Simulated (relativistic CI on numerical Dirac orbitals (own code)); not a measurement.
# Level scheme of Lv XCII

Method of calculation: Dirac-Coulomb-Breit CI, orbitals from a KLI potential per configuration, model QED (radiative potential, 1s self-energy scaled to tabulated hydrogen-like ionisation energies up to Z = 110 and extrapolated), unscaled Slater integrals (own radial code, finite nucleus).

Configuration list (outside the closed core [Ne]): 3s²3p⁶3d⁷, 3s²3p⁵3d⁸, 3s²3p⁴3d⁹, 3s3p⁶3d⁸, 3p⁶3d⁹, 3s²3p⁶3d⁶4s, 3s3p⁵3d⁹, 3s²3p⁶3d⁶4p, 3s²3p⁶3d⁶4d, 3s²3p⁴3d⁸4s, 3s²3p⁵3d⁷4s, 3s²3p⁶3d⁶4f, 3s²3p⁶3d⁵4s², 3s²3p⁴3d⁸4p, 3s²3p⁵3d⁷4p, 3s²3p⁶3d⁶5s. Levels of other configurations are missing.

The lowest level is 3s²3p⁶3d⁷ ⁴F9/2, with 50 % of that term; Hund's rules for 3s²3p⁶3d⁷ give ⁴F with J = 9/2, in agreement.

| No. | Configuration | Term | J | E (Ry) | % | jj configuration (%) |
| --- | --- | --- | --- | --- | --- | --- |
| 1 | 3s²3p⁶3d⁷ | ⁴F | 9/2 | 0.000 | 50 | 3d5/2^3 (100) |
| 2 | 3s²3p⁶3d⁷ | ²P | 3/2 | 1.914 | 49 | 3d5/2^3 (100) |
| 3 | 3s²3p⁶3d⁷ | ²D | 5/2 | 3.041 | 54 | 3d5/2^3 (100) |
| 4 | 3s²3p⁶3d⁷ | ⁴F | 7/2 | 41.781 | 79 | 3d3/2^3 3d5/2^4 (100) |
| 5 | 3s²3p⁶3d⁷ | ⁴F | 9/2 | 42.360 | 42 | 3d3/2^3 3d5/2^4 (100) |
| 6 | 3s²3p⁶3d⁷ | ⁴P | 3/2 | 43.251 | 38 | 3d3/2^3 3d5/2^4 (100) |
| 7 | 3s²3p⁶3d⁷ | ²H | 11/2 | 43.307 | 100 | 3d3/2^3 3d5/2^4 (100) |
| 8 | 3s²3p⁶3d⁷ | ⁴P | 5/2 | 43.557 | 50 | 3d3/2^3 3d5/2^4 (100) |
| 9 | 3s²3p⁶3d⁷ | ²P | 1/2 | 43.602 | 52 | 3d3/2^3 3d5/2^4 (100) |
| 10 | 3s²3p⁶3d⁷ | ²F | 7/2 | 44.640 | 66 | 3d3/2^3 3d5/2^4 (100) |
| 11 | 3s²3p⁶3d⁷ | ²F | 5/2 | 45.131 | 55 | 3d3/2^3 3d5/2^4 (100) |
| 12 | 3s²3p⁶3d⁷ | ²D | 3/2 | 47.818 | 88 | 3d3/2^3 3d5/2^4 (100) |
| 13 | 3s²3p⁶3d⁷ | ⁴F | 5/2 | 84.384 | 72 | 3d3/2^2 3d5/2^5 (100) |
| 14 | 3s²3p⁶3d⁷ | ⁴P | 3/2 | 85.083 | 37 | 3d3/2^2 3d5/2^5 (100) |
| 15 | 3s²3p⁶3d⁷ | ²H | 9/2 | 85.229 | 54 | 3d3/2^2 3d5/2^5 (100) |
| 16 | 3s²3p⁶3d⁷ | ²G | 7/2 | 85.593 | 49 | 3d3/2^2 3d5/2^5 (100) |
| 17 | 3s²3p⁶3d⁷ | ⁴P | 1/2 | 85.753 | 52 | 3d3/2^2 3d5/2^5 (100) |
| 18 | 3p⁵3d⁸(3F) | ⁴G° | 11/2 | 88.304 | 83 | 3p3/2^3 3d5/2^4 (100) |
| 19 | 3s²3p⁶3d⁷ | ²D | 5/2 | 89.225 | 61 | 3d3/2^2 3d5/2^5 (100) |
| 20 | 3p⁵3d⁸(1D) | ²D° | 5/2 | 89.975 | 54 | 3p3/2^3 3d5/2^4 (100) |
| 21 | 3p⁵3d⁸(1D) | ²F° | 7/2 | 90.156 | 52 | 3p3/2^3 3d5/2^4 (100) |
| 22 | 3p⁵3d⁸(3F) | ⁴F° | 9/2 | 90.723 | 56 | 3p3/2^3 3d5/2^4 (100) |
| 23 | 3p⁵3d⁸(1D) | ²P° | 1/2 | 92.570 | 58 | 3p3/2^3 3d5/2^4 (100) |
| 24 | 3p⁵3d⁸(3F) | ²F° | 7/2 | 94.318 | 46 | 3p3/2^3 3d5/2^4 (100) |
| 25 | 3p⁵3d⁸(1S) | ²P° | 3/2 | 94.666 | 62 | 3p3/2^3 3d5/2^4 (100) |
| 26 | 3p⁵3d⁸(3F) | ²D° | 5/2 | 94.740 | 58 | 3p3/2^3 3d5/2^4 (100) |
| 27 | 3p⁵3d⁸(1S) | ²P° | 3/2 | 96.055 | 46 | 3p3/2^3 3d5/2^4 (100) |
| 28 | 3s²3p⁶3d⁷ | ²D | 3/2 | 127.902 | 47 | 3d3/2 3d5/2^6 (100) |
| 29 | 3p⁵3d⁸(3F) | ⁴G° | 9/2 | 130.948 | 63 | 3p3/2^3 3d3/2^3 3d5/2^5 (100) |
| 30 | 3p⁵3d⁸(3F) | ⁴F° | 7/2 | 131.714 | 33 | 3p3/2^3 3d3/2^3 3d5/2^5 (100) |
| 31 | 3p⁵3d⁸(1G) | ²H° | 11/2 | 133.273 | 83 | 3p3/2^3 3d3/2^3 3d5/2^5 (100) |
| 32 | 3p⁵3d⁸(3P) | ⁴P° | 5/2 | 133.332 | 36 | 3p3/2^3 3d3/2^3 3d5/2^5 (100) |
| 33 | 3p⁵3d⁸(3F) | ²D° | 3/2 | 133.407 | 43 | 3p3/2^3 3d3/2^3 3d5/2^5 (100) |
| 34 | 3p⁵3d⁸(3F) | ⁴D° | 5/2 | 133.475 | 50 | 3p3/2^3 3d3/2^3 3d5/2^5 (100) |
| 35 | 3p⁵3d⁸(3P) | ²S° | 1/2 | 133.532 | 38 | 3p3/2^3 3d3/2^3 3d5/2^5 (100) |
| 36 | 3p⁵3d⁸(1G) | ²G° | 7/2 | 134.076 | 47 | 3p3/2^3 3d3/2^3 3d5/2^5 (100) |
| 37 | 3p⁵3d⁸(3P) | ²D° | 5/2 | 135.484 | 37 | 3p3/2^3 3d3/2^3 3d5/2^5 (100) |
| 38 | 3p⁵3d⁸(1G) | ²G° | 7/2 | 135.704 | 38 | 3p3/2^3 3d3/2^3 3d5/2^5 (100) |
| 39 | 3p⁵3d⁸(1G) | ²G° | 9/2 | 136.099 | 66 | 3p3/2^3 3d3/2^3 3d5/2^5 (100) |
| 40 | 3p⁵3d⁸(3P) | ⁴S° | 3/2 | 136.171 | 37 | 3p3/2^3 3d3/2^3 3d5/2^5 (100) |
| 41 | 3p⁵3d⁸(3P) | ²D° | 3/2 | 137.472 | 55 | 3p3/2^3 3d3/2^3 3d5/2^5 (100) |
| 42 | 3p⁵3d⁸(1G) | ²F° | 5/2 | 137.944 | 74 | 3p3/2^3 3d3/2^3 3d5/2^5 (100) |
| 43 | 3p⁵3d⁸(3P) | ²P° | 1/2 | 138.321 | 68 | 3p3/2^3 3d3/2^3 3d5/2^5 (100) |
| 44 | 3p⁵3d⁸(3F) | ⁴D° | 3/2 | 175.504 | 29 | 3p3/2^3 3d3/2^2 3d5/2^6 (100) |
| 45 | 3p⁵3d⁸(3F) | ²G° | 7/2 | 176.380 | 37 | 3p3/2^3 3d3/2^2 3d5/2^6 (100) |

Energies count from the lowest computed level; ° marks odd parity. Percentages are summed over parent terms; the parents shown are those of the largest component, closed shells are left out there. Filled j subshells are mostly left out of the jj labels.

The mean weight of the leading LS term, summed over parents, in these 45 levels is 54 %, and that of the leading jj configuration (from the same eigenvectors) 100 %, so jj coupling describes them better and the LS labels are nominal.

At this charge energies of transitions that change n are usually good to better than 1 %, and those within a shell (Δn = 0) to a few per cent.

LS names give the leading component of a level, which can be under half, so a name can repeat, a term be missing and a line seem to break the LS rules.

Cost: the calculation behind this needed 1.1 s (wall time) on one thread (processor not recorded).
